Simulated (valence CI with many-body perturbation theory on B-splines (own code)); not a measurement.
**Fl XXXII: electric-dipole lines**

Calculated by configuration interaction combined with many-body perturbation theory (CI+MBPT): five valence electrons over a frozen Dirac-Fock core [Xe] 4f14 5d10, radial functions for each j: 7 s, 7 p, 7 d, 7 f, 4 g, 2 h, with the one-electron correlation potential Σ1 (screened to all orders), the two-electron term Σ2, the three-electron term Σ3, Breit, model QED; selected single and double excitations, second order for the rest, scaled by the run's own slope (own B-spline code, finite nucleus).

No measured spectrum was set against this ion. As an estimate, large intervals hold to a few tenths of a per cent, small ones and those within an open d or f shell to about a per cent. Among the levels kept, up to 1100 cm⁻¹ of a level comes from second order outside the variational space, and about a tenth of that is noise between levels of different J, which matters for small intervals. The start configuration was taken from a lighter ion of the sequence.

Lines 201 to 250 of 530 in falling wavelength, among levels below 267090 cm⁻¹, chosen from the strongest by gf and those to the six lowest levels. Wavelengths and rates use the calculated energies. Electric multipoles are in the length gauge, E1 and E2 with the static RPA response of the core. Weak lines are less certain than strong ones. Lines between different terms over intervals too small for the method are left out, as are lines whose strength nearly cancels. Where a level lies close to another of its J and parity, the split of strength between their lines is uncertain. The highest levels of a list are the least certain.

Levels are named by their leading jj configuration (3d3/2^4 stands for four electrons in 3d with j = 3/2), which in mixed levels can hold well under half, so a name can repeat and another be missing. Letters in brackets count levels of one name in rising energy.

| λ vac (Å) | Upper | Lower | A (s⁻¹) | log gf | Branch % |
| --- | --- | --- | --- | --- | --- |
| 1142 | (5f5/2^2 5f7/2^2 6s) J=15/2 [c] | (5f5/2^3 5f7/2^2) J=17/2 [a] | 1.52e+04 | -4.32 | 9.9 |
| 1141 | (5f5/2^2 5f7/2^2 6s) J=11/2 [d] | (5f5/2^3 5f7/2^2) J=9/2 [b] | 1.01e+04 | -4.63 | 9.4 |
| 1139 | (5f5/2^2 5f7/2 6s^2) J=9/2 | (5f5/2^3 5f7/2 6s) J=11/2 [b] | 7.13e+03 | -4.86 | 5.0 |
| 1139 | (5f5/2^2 5f7/2 6s^2) J=7/2 | (5f5/2^3 5f7/2 6s) J=9/2 [d] | 4.69e+04 | -4.14 | 17.7 |
| 1138 | (5f5/2^2 5f7/2^2 6s) J=9/2 [c] | (5f5/2^3 5f7/2^2) J=9/2 [a] | 1.35e+04 | -4.58 | 12.9 |
| 1137 | (5f5/2^3 5f7/2 6s) J=5/2 [e] | (5f5/2^4 5f7/2) J=5/2 [b] | 1.35e+04 | -4.80 | 7.9 |
| 1131 | (5f5/2^2 5f7/2 6s^2) J=13/2 | (5f5/2^3 5f7/2 6s) J=15/2 [b] | 9.56e+03 | -4.59 | 28.9 |
| 1131 | (5f5/2^2 5f7/2^2 6s) J=3/2 [c] | (5f5/2^3 5f7/2^2) J=3/2 [a] | 1.95e+04 | -4.82 | 21.2 |
| 1125 | (5f5/2^2 5f7/2^2 6s) J=5/2 [c] | (5f5/2^3 5f7/2^2) J=3/2 [a] | 3.59e+04 | -4.39 | 17.5 |
| 1123 | (5f5/2^2 5f7/2^2 6s) J=13/2 [f] | (5f5/2^3 5f7/2^2) J=13/2 [b] | 2.76e+04 | -4.14 | 11.8 |
| 1121 | (5f5/2^3 5f7/2 6s) J=9/2 [c] | (5f5/2^4 5f7/2) J=9/2 [a] | 3.85e+04 | -4.14 | 45.2 |
| 1120 | (5f5/2^3 5f7/2^2) J=9/2 [b] | (5f5/2^4 6s) J=9/2 | 2.53e+03 | -5.32 | 13.3 |
| 1116 | (5f5/2^3 5f7/2 6s) J=3/2 [b] | (5f5/2^4 5f7/2) J=3/2 [a] | 1.59e+04 | -4.93 | 22.8 |
| 1114 | (5f5/2^2 5f7/2 6s^2) J=5/2 | (5f5/2^3 5f7/2 6s) J=7/2 [c] | 5.56e+04 | -4.21 | 23.5 |
| 1114 | (5f5/2^2 5f7/2^2 6s) J=7/2 [g] | (5f5/2^3 5f7/2^2) J=5/2 [c] | 2.52e+04 | -4.43 | 12.5 |
| 1110 | (5f5/2^2 5f7/2^2 6s) J=11/2 [f] | (5f5/2^3 5f7/2^2) J=11/2 [b] | 8.57e+03 | -4.72 | 3.6 |
| 1108 | (5f5/2^2 5f7/2^3) J=11/2 [e] | (5f5/2^3 5f7/2 6s) J=9/2 [c] | 1.71e+04 | -4.42 | 14.4 |
| 1108 | (5f5/2^2 5f7/2^3) J=15/2 [b] | (5f5/2^3 5f7/2 6s) J=15/2 [a] | 9.14e+03 | -4.57 | 30.3 |
| 1104 | (5f5/2^2 5f7/2^3) J=7/2 [f] | (5f5/2^3 5f7/2 6s) J=9/2 [d] | 1.23e+04 | -4.75 | 4.1 |
| 1104 | (5f5/2^2 5f7/2^2 6s) J=5/2 [g] | (5f5/2^3 6s^2) J=3/2 | 1.71e+04 | -4.73 | 3.8 |
| 1102 | (5f5/2^3 6s^2) J=3/2 | (5f5/2^4 6s) J=5/2 | 1.57e+05 | -3.94 | 70.2 |
| 1100 | (5f5/2^2 5f7/2^2 6s) J=17/2 [c] | (5f5/2^3 5f7/2^2) J=17/2 [a] | 1.94e+04 | -4.20 | 65.5 |
| 1094 | (5f5/2^3 5f7/2 6s) J=7/2 [d] | (5f5/2^4 5f7/2) J=7/2 [b] | 1.52e+04 | -4.66 | 10.1 |
| 1094 | (5f5/2^2 5f7/2^3) J=15/2 [c] | (5f5/2^3 5f7/2 6s) J=15/2 [b] | 3.01e+04 | -4.06 | 31.2 |
| 1093 | (5f5/2^3 5f7/2^2) J=5/2 [c] | (5f5/2^4 6s) J=3/2 | 3.10e+04 | -4.48 | 76.1 |
| 1093 | (5f5/2^2 5f7/2 6s^2) J=7/2 | (5f5/2^3 5f7/2 6s) J=9/2 [c] | 1.87e+04 | -4.57 | 7.1 |
| 1082 | (5f5/2^2 5f7/2 6s^2) J=9/2 | (5f5/2^3 5f7/2 6s) J=9/2 [b] | 2.13e+04 | -4.43 | 14.9 |
| 1080 | (5f5/2^3 5f7/2 6s) J=7/2 [c] | (5f5/2^4 5f7/2) J=5/2 [a] | 1.51e+04 | -4.67 | 8.6 |
| 1079 | (5f5/2^2 5f7/2^2 6s) J=13/2 [c] | (5f5/2^3 5f7/2^2) J=11/2 [a] | 5.90e+03 | -4.84 | 15.1 |
| 1078 | (5f5/2^2 5f7/2^3) J=5/2 [b] | (5f5/2^3 5f7/2 6s) J=5/2 [b] | 1.57e+04 | -4.79 | 20.3 |
| 1078 | (5f5/2^2 5f7/2^2 6s) J=7/2 [b] | (5f5/2^3 5f7/2^2) J=5/2 [a] | 1.61e+04 | -4.65 | 2.9 |
| 1077 | (5f5/2^3 5f7/2 6s) J=11/2 [e] | (5f5/2^4 5f7/2) J=11/2 [b] | 2.75e+04 | -4.24 | 19.1 |
| 1077 | (5f5/2^2 5f7/2^2 6s) J=7/2 [c] | (5f5/2^3 5f7/2^2) J=7/2 [a] | 9.43e+03 | -4.88 | 3.9 |
| 1076 | (5f5/2^3 5f7/2 6s) J=3/2 [b] | (5f5/2^4 5f7/2) J=5/2 [a] | 5.02e+03 | -5.46 | 7.2 |
| 1075 | (5f5/2^2 5f7/2^2 6s) J=11/2 [h] | (5f5/2^3 5f7/2^2) J=9/2 [d] | 7.70e+03 | -4.80 | 4.3 |
| 1075 | (5f5/2^3 5f7/2^2) J=5/2 [d] | (5f5/2^4 6s) J=5/2 | 3.24e+04 | -4.47 | 49.6 |
| 1074 | (5f5/2^2 5f7/2^2 6s) J=9/2 [e] | (5f5/2^3 6s^2) J=9/2 | 1.53e+04 | -4.58 | 4.7 |
| 1067 | (5f5/2^2 5f7/2^3) J=7/2 [e] | (5f5/2^3 5f7/2 6s) J=5/2 [d] | 1.97e+04 | -4.57 | 22.0 |
| 1064 | (5f5/2^3 5f7/2^2) J=9/2 [c] | (5f5/2^4 6s) J=9/2 | 1.05e+04 | -4.75 | 63.2 |
| 1064 | (5f5/2^2 5f7/2^2 6s) J=15/2 [d] | (5f5/2^3 5f7/2^2) J=17/2 [a] | 7.14e+03 | -4.71 | 4.3 |
| 1064 | (5f5/2^2 5f7/2^2 6s) J=19/2 [b] | (5f5/2^3 5f7/2^2) J=21/2 | 6.04e+04 | -3.69 | 61.8 |
| 1061 | (5f5/2^2 5f7/2^2 6s) J=7/2 [h] | (5f5/2^3 5f7/2^2) J=5/2 [c] | 2.29e+04 | -4.51 | 4.9 |
| 1060 | (5f5/2^3 5f7/2 6s) J=5/2 [c] | (5f5/2^4 5f7/2) J=3/2 [a] | 3.76e+04 | -4.42 | 4.8 |
| 1059 | (5f5/2^2 5f7/2^2 6s) J=9/2 [f] | (5f5/2^3 6s^2) J=9/2 | 9.80e+03 | -4.78 | 5.9 |
| 1058 | (5f5/2^2 5f7/2^3) J=5/2 [d] | (5f5/2^3 5f7/2 6s) J=5/2 [c] | 1.61e+04 | -4.79 | 9.7 |
| 1056 | (5f5/2^2 5f7/2^2 6s) J=11/2 [h] | (5f5/2^3 5f7/2^2) J=11/2 [c] | 1.02e+04 | -4.69 | 5.6 |
| 1053 | (5f5/2^2 5f7/2^2 6s) J=5/2 [g] | (5f5/2^3 5f7/2^2) J=5/2 [c] | 3.60e+04 | -4.44 | 8.0 |
| 1051 | (5f5/2^2 5f7/2^2 6s) J=7/2 [e] | (5f5/2^3 5f7/2^2) J=5/2 [b] | 2.05e+04 | -4.57 | 4.8 |
| 1050 | (5f5/2^2 5f7/2^3) J=11/2 [e] | (5f5/2^3 5f7/2 6s) J=11/2 [c] | 3.90e+04 | -4.11 | 32.9 |
| 1046 | (5f5/2^2 5f7/2^2 6s) J=19/2 [b] | (5f5/2^3 5f7/2^2) J=19/2 | 3.61e+04 | -3.93 | 36.9 |

The run behind this took 20 min on one thread of Intel Xeon at 2.3 GHz. The host was shared with other jobs.
